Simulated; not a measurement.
Problem. Bh0.8+, configuration [Hg] 5f14 6p(up 3, down 2.2) 6d5 7s2 (fractional occupations, a model configuration). Calculated with a radial shooting solver on a logarithmic mesh with Libxc functionals: non-relativistic Kohn-Sham, PBE, spin-polarised, spherical densities, point nucleus; open shells are filled with parallel spins first (spin-orbit coupling, left out, can overturn this in heavy ions); relativity is left out, which matters for an element this heavy. Some entries of the table are withheld. Estimate them.

| orbital | occ. | eigenvalue (hartree) | r(max) (bohr) | <r> (bohr) |
|---|---|---|---|---|
| 1s up | 1 | -5052.294 | 0.009379 | 0.01412 |
| 1s down | 1 | -5052.292 | 0.009379 | 0.01412 |
| 2s up | 1 | -903.8657 | 0.05054 | 0.05876 |
| 2s down | 1 | -903.8584 | 0.05054 | 0.05876 |
| 2p up | 3 | -878.9299 | 0.03904 | 0.04946 |
| 2p down | 3 | -878.9234 | 0.03904 | 0.04946 |
| 3s up | 1 | -239.7122 | 0.1353 | 0.1446 |
| 3s down | 1 | -239.7092 | 0.1353 | 0.1446 |
| 3p up | 3 | -227.0942 | 0.1264 | 0.1366 |
| 3p down | 3 | -227.0911 | 0.1264 | 0.1366 |
| 3d up | 5 | -203.5076 | 0.09787 | 0.1177 |
| 3d down | 5 | -203.5029 | 0.09787 | 0.1177 |
| 4s up | 1 | -65.80854 | 0.2894 | 0.3005 |
| 4s down | 1 | -65.80348 | 0.2894 | 0.3005 |
| 4p up | 3 | -59.67013 | 0.2850 | 0.2978 |
| 4p down | 3 | -59.66460 | 0.2850 | 0.2978 |
| 4d up | 5 | -48.14231 | 0.2709 | 0.2895 |
| 4d down | 5 | -48.13581 | 0.2709 | 0.2895 |
| 4f up | 7 | -31.93047 | 0.2234 | 0.2686 |
| 4f down | 7 | -31.92439 | 0.2234 | 0.2686 |
| 5s up | 1 | -15.46317 | 0.5722 | 0.5955 |
| 5s down | 1 | -15.45148 | 0.5724 | 0.5955 |
| 5p up | 3 | -12.84939 | 0.5827 | 0.6121 |
| 5p down | 3 | -12.83769 | 0.5829 | 0.6121 |
| 5d up | 5 | -8.13763 | 0.6062 | 0.6542 |
| 5d down | 5 | -8.12446 | 0.6063 | 0.6536 |
| 6s up | 1 | -2.57972 | 1.192 | 1.298 |
| 6s down | 1 | -2.46857 | 1.183 | 1.287 |
| 5f up | 7 | -2.27773 | 0.6642 | 0.7889 |
| 5f down | 7 | -2.25069 | 0.6637 | 0.7827 |
| 6p up | 3 | -1.78689 | 1.281 | 1.424 |
| 6p down | 2.2 | -1.66315 | 1.269 | 1.416 |
| 6d up | 5 | -0.60130 | 1.579 | (1) |
| 6d down | 0 | -0.47470 | 1.575 | (2) |
| 7s up | 1 | -0.38294 | (3) | 3.283 |
| 7s down | 1 | -0.33539 | (4) | 3.489 |

Solution. 
(1) 6d up <r> (bohr): 1.902
(2) 6d down <r> (bohr): 1.974
(3) 7s up r(max) (bohr): 2.891
(4) 7s down r(max) (bohr): 3.046

Run time: the calculation behind this took 0.36 s of wall time on one thread (processor not recorded).
